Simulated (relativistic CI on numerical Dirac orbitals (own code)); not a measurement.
# What each ingredient does to the levels of Es⁹²⁺

Base calculation: Dirac-Coulomb-Breit CI, orbitals from a KLI potential per configuration, model QED (radiative potential, 1s self-energy scaled to tabulated hydrogen-like ionisation energies), unscaled Slater integrals.

Configuration list (outside the closed core 1s2): 2s2 2p3, 2s 2p4, 2p5, 2s2 2p2 3s, 2s2 2p2 3p, 2s2 2p2 3d, 2p4 3s, 2p4 3p, 2p4 3d, 2s 2p3 3s, 2s 2p3 3p, 2s 2p3 3d, 2s2 2p2 4s, 2s2 2p2 4p, 2s2 2p2 4d, 2s2 2p2 4f. Levels of other configurations are missing.

Variants: (1) valence Slater integrals scaled by 0.9; (2) QED terms removed; (3) one mean potential for all configurations. Shifts of the energy above 2s2 2p3 2P°_3/2, in eV, for the lowest level and the first level of each name with at least 55 % of one term (blank where a level changes its place among those of its configuration and J or its character, or is not in the variant):

```
             Level     Base   Δ(1)    Δ(2)  Δ(3)
   2s2 2p3 2P°_3/2      0.0    0.0     0.0   0.0
   2s2 2p3 4S°_3/2   5718.2   +5.3    +1.4  +0.2
   2s2 2p3 2D°_5/2   5736.9   +0.9    +1.4  +0.2
   2s2 2p3 2P°_1/2   5827.0   -4.7    +1.5  +0.2
     2s 2p4 4P_5/2   6287.5   +7.9   +50.1  +0.5
     2s 2p4 2S_1/2   6453.2   -5.9   +50.2  +0.5
     2s 2p4 4P_3/2  12059.6  +10.4   +51.6  +0.5
     2s 2p4 2D_5/2  12102.1   +3.2   +51.6  +0.5
     2s 2p4 2P_1/2  12220.0   -5.4   +51.7  +0.5
     2s 2p4 2D_3/2  12221.3   -7.0   +51.7  +0.5
       2p5 2P°_3/2  12850.3   -0.5  +100.0  +1.2
       2p5 2P°_1/2  18626.1   +1.0  +102.1  +0.9
 2s2 2p2 3s 4P_3/2  21188.8   +4.3    -3.7  -2.5
 2s2 2p2 3s 2P_1/2  21203.9   +2.7    -3.8  -2.4
 2s2 2p2 3s 2D_5/2  21204.7   +0.5    -3.8  -2.4
 2s2 2p2 3s 2D_3/2  21216.8   -0.3    -3.7  -2.4
2s2 2p2 3p 2F°_7/2  23060.2   +1.4   +10.3  -1.9
2s2 2p2 3p 2D°_5/2  23105.9   -2.6   +10.3  -1.7
 2s2 2p2 3d 4D_1/2  23207.8   +4.1   +14.0  -2.7
 2s2 2p2 3d 2G_7/2  23208.8   +1.0   +14.0  -2.6
 2s2 2p2 3d 2G_9/2  23577.9   +1.7   +13.3  -2.4
```

At this charge energies of transitions that change n are usually good to better than 1 %, and those within a shell (Δn = 0) to a few per cent.

Ionisation energy from the two ground configurations alone: base 31118.2 eV; QED terms removed 31131.1 eV. The NIST ASD value (theoretical) is 31100 eV.

LS names give the leading component of a level, which can be under half, so a name can repeat, a term be missing and a line seem to break the LS rules.

Timing: 4 timed runs behind this needed 0.23 to 0.5 s of wall time each, on one thread (processor not recorded).
